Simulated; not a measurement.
Program: an electronic-structure code.

Input:

```yaml
crystal:
  periodic: [false, false, false]
  atoms:
    - { symbol: Si, position_ang: [-0.17071, -0.764087, -1.059326] }
    - { symbol: H, position_ang: [0.908014, 0.136144, -1.569822] }
    - { symbol: H, position_ang: [-0.239529, -1.962264, -1.955918] }
    - { symbol: H, position_ang: [-1.48332, -0.053326, -1.130679] }
    - { symbol: Si, position_ang: [0.292828, -1.493028, 1.122072] }
    - { symbol: H, position_ang: [0.893378, 3.132548, -0.376082] }
    - { symbol: Se, position_ang: [-0.179967, 2.888274, 0.598269] }
    - { symbol: H, position_ang: [0.449591, -0.349419, 2.069738] }
    - { symbol: H, position_ang: [-0.819468, -2.370769, 1.603603] }
    - { symbol: H, position_ang: [1.556534, -2.295055, 1.122218] }
    - { symbol: H, position_ang: [-1.207352, 3.131279, -0.424074] }
basis:
  gaussian: { orbitals: def2-SVP }
hamiltonian:
  xc: pbe0
neb:
  order_check: false
  images: 0
  f_tol: 0.05
  max_iterations: 8
  optimiser: fire
  climbing: true
  final_atoms:
    - { symbol: Si, position_ang: [-1.15653273, -0.11903142, -0.36523608] }
    - { symbol: H, position_ang: [2.97598874, 1.08450884, -1.10168713] }
    - { symbol: H, position_ang: [-0.81676166, -0.47505227, -1.77742977] }
    - { symbol: H, position_ang: [-2.60332535, -0.42878815, -0.14582231] }
    - { symbol: Si, position_ang: [0.19118803, -1.33247821, 1.12425516] }
    - { symbol: H, position_ang: [2.28929412, 1.40048741, -1.00759254] }
    - { symbol: Se, position_ang: [-0.72752006, 2.10068316, 0.02466771] }
    - { symbol: H, position_ang: [-0.12924862, -0.93824342, 2.52974423] }
    - { symbol: H, position_ang: [-0.07945541, -2.79295078, 0.95125103] }
    - { symbol: H, position_ang: [1.63468189, -1.06284831, 0.85199294] }
    - { symbol: H, position_ang: [-1.57830994, 2.56401015, -1.08414424] }
  initial_path:
    images:
      - { positions_ang: [[-0.17071, -0.764087, -1.059326], [0.908014, 0.136144, -1.569822], [-0.239529, -1.962264, -1.955918], [-1.48332, -0.053326, -1.130679], [0.292828, -1.493028, 1.122072], [0.893378, 3.132548, -0.376082], [-0.179967, 2.888274, 0.598269], [0.449591, -0.349419, 2.069738], [-0.819468, -2.370769, 1.603603], [1.556534, -2.295055, 1.122218], [-1.207352, 3.131279, -0.424074]] }
      - { positions_ang: [[-0.244051, -0.64340164, -0.97378634], [0.98078712, 0.24753607, -1.31853453], [-0.18968679, -1.59801161, -1.99292881], [-1.59551575, -0.13392139, -1.04705956], [0.29983456, -1.4736286, 1.13433827], [1.02786596, 2.73077761, -0.41629787], [-0.22558165, 2.76808923, 0.31123345], [0.48161452, -0.39319402, 2.12691452], [-0.78365111, -2.38223929, 1.59019979], [1.55687476, -2.25182747, 1.04981967], [-1.30849162, 3.13011812, -0.46389958]] }
      - { positions_ang: [[-0.31739201, -0.52271628, -0.88824668], [1.05356024, 0.35892814, -1.06724707], [-0.13984458, -1.23375923, -2.02993963], [-1.70771149, -0.21451679, -0.96344012], [0.30684113, -1.45422919, 1.14660453], [1.16235391, 2.32900721, -0.45651373], [-0.2711963, 2.64790446, 0.02419789], [0.51363804, -0.43696905, 2.18409104], [-0.74783421, -2.39370958, 1.57679659], [1.55721552, -2.20859994, 0.97742135], [-1.40963124, 3.12895724, -0.50372517]] }
      - { positions_ang: [[-0.39073301, -0.40203092, -0.80270702], [1.12633336, 0.47032021, -0.8159596], [-0.09000238, -0.86950684, -2.06695044], [-1.81990724, -0.29511218, -0.87982068], [0.31384769, -1.43482979, 1.1588708], [1.29684187, 1.92723682, -0.4967296], [-0.31681095, 2.52771968, -0.26283766], [0.54566156, -0.48074407, 2.24126756], [-0.71201732, -2.40517986, 1.56339338], [1.55755628, -2.16537241, 0.90502302], [-1.51077087, 3.12779636, -0.54355075]] }
      - { positions_ang: [[-0.46407401, -0.28134556, -0.71716736], [1.19910649, 0.58171229, -0.56467214], [-0.04016017, -0.50525446, -2.10396126], [-1.93210299, -0.37570757, -0.79620124], [0.32085425, -1.41543038, 1.17113706], [1.43132983, 1.52546643, -0.53694547], [-0.3624256, 2.40753491, -0.54987322], [0.57768508, -0.52451909, 2.29844408], [-0.67620042, -2.41665015, 1.54999017], [1.55789703, -2.12214489, 0.83262469], [-1.61191049, 3.12663548, -0.58337633]] }
      - { positions_ang: [[-0.63718869, -0.24076703, -0.62918454], [1.64332705, 0.70741142, -0.69892589], [-0.23431054, -0.49770391, -2.02232839], [-2.09990858, -0.38897772, -0.63360651], [0.2884377, -1.39469234, 1.15941659], [1.6458209, 1.49422167, -0.65460724], [-0.45369921, 2.33082197, -0.40623799], [0.40095165, -0.62795017, 2.35626912], [-0.52701417, -2.51072531, 1.40030539], [1.57709325, -1.85732074, 0.83746676], [-1.60351035, 2.98597915, -0.70856831]] }
      - { positions_ang: [[-0.81030337, -0.20018849, -0.54120172], [2.08754761, 0.83311056, -0.83317963], [-0.42846091, -0.49015336, -1.94069551], [-2.26771417, -0.40224786, -0.47101177], [0.25602114, -1.3739543, 1.14769611], [1.86031198, 1.46297692, -0.772269], [-0.54497283, 2.25410904, -0.26260275], [0.22421823, -0.73138126, 2.41409416], [-0.37782792, -2.60480046, 1.2506206], [1.59628946, -1.5924966, 0.84230882], [-1.59511022, 2.84532281, -0.83376028]] }
      - { positions_ang: [[-0.98341805, -0.15960995, -0.4532189], [2.53176817, 0.9588097, -0.96743338], [-0.62261129, -0.48260282, -1.85906264], [-2.43551976, -0.41551801, -0.30841704], [0.22360458, -1.35321626, 1.13597563], [2.07480305, 1.43173217, -0.88993077], [-0.63624645, 2.1773961, -0.11896752], [0.0474848, -0.83481234, 2.47191919], [-0.22864167, -2.69887562, 1.10093581], [1.61548568, -1.32767246, 0.84715088], [-1.58671008, 2.70466648, -0.95895226]] }
      - { positions_ang: [[-1.15653273, -0.11903142, -0.36523608], [2.97598874, 1.08450884, -1.10168713], [-0.81676166, -0.47505227, -1.77742977], [-2.60332535, -0.42878815, -0.14582231], [0.19118803, -1.33247821, 1.12425516], [2.28929412, 1.40048741, -1.00759254], [-0.72752006, 2.10068316, 0.02466771], [-0.12924862, -0.93824342, 2.52974423], [-0.07945541, -2.79295078, 0.95125103], [1.63468189, -1.06284831, 0.85199294], [-1.57830994, 2.56401015, -1.08414424]] }
```

Launched with:

```bash
$ dft run input.yaml --threads 2 --pin off --max-ram 3072MiB --backend cpu --events-out ev --progress --plain --runs-dir out
```

Question: What happens when this is run?

Answer: The program refused the input.

```
Error: 2 input errors — fix all and re-run
  1. invalid value for `neb.images`: must be ≥ 1; got 0
  2. invalid value for `neb.initial_path`: its number of entries is 9 where neb.images is 0 — a listed band holds both endpoints and every movable image in path order, neb.images + 2 = 2 entries, and is never re-spaced: set neb.images to 7, or list 2 entries
```

Time and hardware: the PBE0/def2-SVP path search behind this (11 atoms in its input) lasted 0.03 s of wall time on 2 threads of AMD EPYC 9R14 (Zen 4). The host was shared with other jobs. The program was a development build.
